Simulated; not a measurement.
Neutral flerovium inside a hard spherical wall (all orbitals vanish at R), configuration held at [Rn] 5f14 6d10 7s2 7p2 and not refilled when levels cross. All-electron calculation, scalar-relativistic Kohn-Sham, LDA (Slater exchange, Perdew-Wang correlation), spin-polarised, spherical densities, point nucleus; open shells are filled with parallel spins first (spin-orbit coupling, left out, can overturn this in heavy ions). Program: a radial shooting solver on a logarithmic mesh with Libxc functionals. Eigenvalues in eV for spin up, with the zero of energy where the potential of the charges vanishes at infinity; a dash marks a level that is unbound or too diffuse for the functional's potential to be trusted. A positive occupied level is held by the wall or, in an anion where self-interaction has pushed it up, behind a barrier. The pressure on the wall is -dE/dV.

R (bohr),E (hartree),kinetic (hartree),e(6p),e(6d),e(7s),e(7p),"e(7d, empty)","e(6f, empty)",pressure (GPa)
free,-49411.5171,68150.377,-77.581,-17.248,-16.222,-3.767,-,-,0
20,-49411.5171,68150.378,-77.581,-17.248,-16.222,-3.767,0.558,1.401,< 0.0001
15,-49411.5171,68150.378,-77.580,-17.247,-16.221,-3.766,0.788,2.195,< 0.0001
12,-49411.5169,68150.379,-77.565,-17.233,-16.208,-3.755,1.149,3.132,0.00229
10,-49411.5160,68150.387,-77.495,-17.165,-16.145,-3.697,1.716,4.265,0.0253
6,-49411.4565,68150.700,-76.030,-15.769,-14.911,-2.038,7.324,10.866,4.13
3.5,-49410.1057,68157.330,-66.221,-6.785,-5.454,14.690,40.284,31.528,430
3,-49408.2116,68166.036,-58.285,0.965,4.393,31.053,66.418,45.151,1550
2,-49384.7673,68260.745,-10.051,58.583,95.519,165.02,242.02,133.19,38100
1.5,-49307.6991,68540.227,92.208,192.38,328.03,461.85,585.09,310.96,327000

Run times: 10 timed runs behind this took 0.34 to 0.62 s of wall time each (median 0.45 s), on one thread (processor not recorded).
